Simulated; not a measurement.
This geometry of C2H2ClIOSi (8 atoms, charge 0, multiplicity 1) is a first-order saddle point.

All numbers below come from RKS revPBE-D4/def2-SVP.

```xyz
8
Properties=species:S:1:pos:R:3
Cl -2.168 -1.376 -0.482
C -0.663 -0.633 -0.118
C -0.072 0.414 -0.781
I -0.815 1.587 -2.373
O 1.087 0.812 -0.150
Si 0.461 -0.451 1.387
H 1.452 -1.601 1.423
H 0.811 1.192 1.038
```

(1) Which two structures does it join? (They come from a converged band through this point; their orientation in space is the band's.)

(2) How far does it lie above each of them?

## Answers

(1) Bonds broken: Si6–H8. Bonds formed: O5–H8.

First end point:

```xyz
8
Properties=species:S:1:pos:R:3
Cl -2.303 -1.208 -0.286
C -0.793 -0.424 -0.102
C -0.132 0.454 -0.923
I -0.691 1.234 -2.793
O 1.076 0.841 -0.374
Si 0.689 -0.210 1.007
H 1.683 -1.321 1.141
H 0.563 0.578 2.274
```

Last end point:

```xyz
8
Properties=species:S:1:pos:R:3
Cl -2.053 -1.534 -0.610
C -0.718 -0.651 0.001
C -0.161 0.446 -0.554
I -0.666 1.612 -2.236
O 0.998 0.813 0.187
Si 0.377 -0.750 1.621
H 1.412 -1.725 1.013
H 0.903 1.733 0.522
```

(2) 53.1 kcal/mol above the first and 17.4 kcal/mol above the second. This is the barrier of this one path; another mechanism may lie lower. The orbitals stay closed-shell, which can raise the energy where a bond breaks towards radicals; this wasn't checked here.

Time of the run: 4.9 min on 2 threads of Arm Neoverse N1, with other jobs on the host, peak memory 0.17 GiB.
